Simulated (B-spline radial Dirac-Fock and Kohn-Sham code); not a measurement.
**Subshell cross sections of Db⁴⁺, photon energy 171 eV**

System: the Db⁴⁺ ion, configuration [Rn] 5f14 6d1 (predicted ground configuration).

Level of theory: the independent-particle Dirac-Slater model, thresholds from Dirac-Fock; a radial B-spline solver. The asymmetry parameter β is from the dipole term alone. Kinetic energies are from the vacuum level. Open shells are spread statistically over j, without multiplet splitting.

The last column is dσ/dΩ = σ/(4π) · [1 − (β/2) P₂(cos θ)] at θ = 0° from the beam of unpolarised light.

```tsv
subshell	electrons	binding (eV)	kinetic (eV)	σ (kb)	β	dσ/dΩ (kb/sr)
5f5/2	6	71.79	99.21	3540	0.63	193
5f7/2	8	68.54	102.5	3990	0.72	203
6s	2	135.0	35.98	78.6	-0.74	8.57
6p1/2	2	102.0	69.04	216	1.61	3.40
6p3/2	4	77.22	93.78	145	-0.23	12.9
6d3/2	0.4	43.58	127.4	5.91	1.76	0.0560
6d5/2	0.6	42.20	128.8	7.30	1.25	0.217
```

Branching ratios of the spin-orbit partners (statistical value in brackets): 5f 1.13 (1.33), 6p 0.67 (2.00), 6d 1.24 (1.50).

At such low photon energies correlation between channels can change these cross sections by tens of per cent.

Run: 8.7 s of CPU time on 1 thread of Intel(R) Xeon(R) 6975P-C (shared host), peak memory 0.51 GiB.

Values without a named source are computed, but for edge energies of neutral atoms, which are taken from tables.
